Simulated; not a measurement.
Reactions of CH$_{5}$MgNO (`C[O][Mg][NH2]`).

Calculated with an electronic-structure code (gas phase, PBE0-D4/def2-TZVP geometries, no zero-point term in ΔE). CCSD(T)/CBS is the MP2 limit (def2-TZVPP, def2-QZVPP) plus CCSD(T) − MP2 in def2-TZVPP, frozen cores. This one scheme is used for every species. DFT in def2-TZVPP. Open shells (•) are unrestricted, without spin–orbit coupling. For Br, Mg outer-core shells are correlated without core-valence functions, which leaves a few kJ/mol of doubt a bond. Scalar relativity is left out up to krypton. One conformer a species, not always the lowest.

```
                                                                             reaction  MP2/CBS(def2) (eV)  ωB97X-V (eV)  CCSD/CBS(def2) (eV)  CCSD(T)/CBS(def2) (eV)
                                               `C[O][Mg][NH2]` → `[NH2][MgH]` + `C=O`                2.51          2.27                 2.37                    2.35
                                             `C[O][Mg][NH2]` → `[NH2][Mg]`• + `C[O]`•                4.86          4.20                 4.44                    4.51
                                    `C[O][Mg][NH2]` + CH₃SH → `C[S][Mg][NH2]` + CH₃OH                0.05          0.04                 0.05                    0.03
                    `C[O][Mg][NH2]` + `[NH2][AlH2]` → `C[NH][AlH2]` + `[NH2][Mg][OH]`               -0.19         -0.14                -0.15                   -0.16
                                     `C[O][Mg][NH2]` + NH₃ → `[NH2][Mg][NH2]` + CH₃OH                0.67          0.63                 0.66                    0.65
                                       `C[O][Mg][NH2]` + CH₃OH → `C[O][Mg][O]C` + NH₃               -0.67         -0.63                -0.66                   -0.65
                                         `C[O][Mg][NH2]` + H₂S → `C[O][Mg][SH]` + NH₃               -0.82         -0.81                -0.82                   -0.82
`C[O][Mg][NH2]` + `[SiH3][CH]1[NH][AlH]1` → `C[N]1[AlH][CH]1[SiH3]` + `[NH2][Mg][OH]`               -0.47         -0.37                -0.38                   -0.40
                                       `C[O][Mg][NH2]` + H–F → `[NH2][Mg][F]` + CH₃OH               -0.59         -0.69                -0.61                   -0.61
                                         `C[O][Mg][NH2]` + HBr → `C[O][Mg][Br]` + NH₃               -1.62         -1.63                -1.63                   -1.61
```

Largest T1 diagnostic: 0.019, for `C[O]`•.

Wall-clock times of runs on species here (2 to 13 atoms): PBE0-D4/def2-TZVPP single point (22 runs), 0.15 to 5 s each; wB97X-V/def2-TZVPP single point (22 runs), 0.4 to 13 s each; CCSD(T)/def2-TZVPP single point (22 runs), 0.25 s to 4.4 min each; CCSD(T)/def2-QZVPP single point (10 runs), 0.75 to 87 s each; MP2/def2-QZVPP single point (12 runs), 2.5 to 37 s each; PBE0-D4/def2-TZVP vibrational analysis (22 runs), 1.2 s to 4.5 min each. They ran on 2 to 4 threads of various AMD EPYC, Arm Neoverse and Intel Xeon processors (where recorded). Some hosts were shared, and the program was a development build.
